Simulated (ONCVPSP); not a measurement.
# How hard is this Ga (Z = 31) ONCV potential?

gallium (Ga), optimised norm-conserving Vanderbilt (ONCV), made with ONCVPSP 4.0.1 (PBE, scalar-relativistic). Core [Ar], reference 3d10 4s2 4p1. Waves: 4s: rc 1.55 bohr, ncon 4, nbas 7, qcut 4.2 1/bohr, 2 projectors, debl 4 Ha; 4p: rc 1.90 bohr, ncon 4, nbas 7, qcut 4.2 1/bohr, 2 projectors, debl 2.7 Ha; 3d: rc 0.75 bohr, ncon 4, nbas 7, qcut 19 1/bohr, local. Local part: the d channel. Core correction: Teter function, fcfact 5.5, rcfact 1.55.

Q: For each optimised wave give the share of its norm inside rc, the residual kinetic energy above qcut (Ha) and the cutoffs (Ha) for errors of 10, 1, 0.1 and 0.01 mHa per electron.

A:

```tsv
wave	norm inside rc	residual KE	10 mHa	1 mHa	0.1 mHa	0.01 mHa
4s	0.182	3.7e-04	4.8	7.3	40.6	53.5
s projector 2	0.101	3.2e-02	28.8	67.0	77.8	107.8
4p	0.134	5.6e-05	1.4	5.1	8.3	15.8
p projector 2	0.130	3.3e-03	7.3	28.1	54.4	65.5
3d	0.545	4.3e-05	130.6	154.0	172.6	299.9
```

The occupied waves need 154 Ha and 173 Ha for 1 and 0.1 mHa. Note: ghosts flagged at negative energy: s at -489.2 eV, p at -202.8 eV; GHOST(+) flagged for s at 145.1 eV. A true bound ghost makes a file unfit for plane-wave use. 1 of 4 tests not solved or not reliable.

Time and hardware: the ONCVPSP run behind this took 2.8 s of wall time on one thread (processor not recorded).
